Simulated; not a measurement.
`CC(C)[O][InH2]` + orthosilicic acid → `CO[Si](O)(O)O` + `CC[O][InH2]`  (substitution at a C–C bond)

Gas-phase electronic energies from the program, PBE0-D4/def2-TZVP geometries. CCSD(T)/CBS is the MP2 limit (def2-TZVPP, def2-QZVPP) plus CCSD(T) − MP2 in def2-TZVPP, frozen cores. This one scheme is used for every species. DFT in def2-TZVPP. HSE06 is defined as in plane-wave codes. def2 core potentials past Kr. For In outer-core shells are correlated without core-valence functions, which leaves a few kJ/mol of doubt a bond. One conformer a species, not always the lowest.

(1) Is it downhill or uphill in electronic energy at CCSD(T)/CBS, and by how much? (Best estimate.)

(2) What do these levels give: r2SCAN-D4, PBE0-D4, HSE06, HF/def2-SVP, CCSD(T)/def2-TZVPP, MP2/CBS(def2)? (Estimate.)

Largest T1 diagnostic among the species: 0.016.

## Answers

(1) Computed: Uphill: ΔE = +87.6 kJ/mol.

(2) The calculation gave: r2SCAN-D4 82.7, PBE0-D4 82.3, HSE06 82.1, HF/def2-SVP 70.0, CCSD(T)/def2-TZVPP 86.8, MP2/CBS(def2) 93.7 kJ/mol.

Leaving LDA and LC-ωPBE aside and taking each functional with its dispersion term where it has one, the values, not all of them listed here, spread over 13.4 kJ/mol, from BLYP-D4 to PBE-QIDH. LDA lies +6.9 kJ/mol from PBE without D4. At CCSD(T), def2-SVP lies −6.1 kJ/mol from the extrapolated value and def2-TZVPP −0.8 kJ/mol. From BLYP to BHLYP (50 % exact exchange), in def2-TZVPP and without D4, ΔE moves by +4.7 kJ/mol.

Wall times of runs on species here (9 to 14 atoms): BLYP-D4/def2-TZVPP single point (4 runs), 2.2 to 3.3 s each on 2 to 4 threads, plus one NVIDIA H100 GPU for one of the runs; PBE0-D4/def2-TZVP vibrational analysis (4 runs), 1.9 to 5.3 min each on 2 to 4 threads, plus one NVIDIA H100 GPU for one of the runs. They ran on AMD EPYC 7R13 or Arm Neoverse V2 (where recorded). Some hosts and some GPUs were shared, so the times are rough. The program was a development build.
